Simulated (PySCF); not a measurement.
**Effect of structural changes**

Theory: PySCF, TDDFT LC-wPBE/def2-SVPD circular dichroism and optical rotation, one conformer, gas phase. Geometry: GFN2-xTB.

Each molecule in one low-energy conformer. The parent is C[C@@H]1C[C@H]1S(C)(=O)=O.

The molecule is flexible and this is one conformer; a measurement averages over conformers.

Question: How does the specific rotation at 589.3 nm (origin-invariant length gauge) change along this series?
- C[C@@H]1C[C@H]1S(C)(=O)=O (base)
- C[C@@H]1C[C@@H]1S(C)(=O)=O (diastereomer)

Answer: 
```tsv
molecule	[α]589 (deg dm⁻¹ (g/mL)⁻¹)	S1 (eV)	R(S1), velocity form (10⁻⁴⁰ esu² cm²)
C[C@@H]1C[C@H]1S(C)(=O)=O	-70.1	8.35	+25.3
C[C@@H]1C[C@@H]1S(C)(=O)=O	-22.5	8.37	+23.7
```
The specific rotation at 589.3 nm (origin-invariant length gauge) is lowest for C[C@@H]1C[C@H]1S(C)(=O)=O and highest for C[C@@H]1C[C@@H]1S(C)(=O)=O.

Cost: of two timed runs behind this (inputs of 18 atoms), the shorter needed 1.9 min of wall time and the longer 3.6 min, on one thread of Arm Neoverse N1 or Intel Xeon Platinum 8488C. The hosts were shared with other jobs, which can slow a run.
